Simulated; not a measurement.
Results of a calculation; reference values are marked as such.
Correlation energies from several functionals, in hartree. Species: Zn2+ [Ar] 3d10; Po4+ [Hg]. Code: a radial shooting solver on a logarithmic mesh with Libxc functionals. Model: non-relativistic Kohn-Sham, PBE, spin-polarised, spherical densities, point nucleus. Every spin shell is full or empty, so the densities are truly spherical. Functionals are evaluated on that one density, not self-consistently.

functional     Zn2+     Po4+
PW92        -2.5728  -8.5828
VWN5        -2.5852  -8.6174
PZ          -2.5683  -8.5912
Wigner      -1.5012  -4.3599
Chachiyo    -2.5341  -8.4932
PBE         -1.3592  -5.0423
PBEsol      -1.5542  -5.6392
PW91        -1.4766  -5.4138
AM05        -2.3719  -8.0977
TPSS        -1.3623  -5.0408
revTPSS     -1.3821  -5.0795
SCAN        -1.3645  -5.0656
r2SCAN      -1.3716  -5.0816
B95         -1.6308  -6.3019
Tao-Mo      -1.2967  -4.9347

Time and hardware: of two timed runs behind this, the shorter took 0.24 s of wall time and the longer 0.42 s, on one thread (processor not recorded).
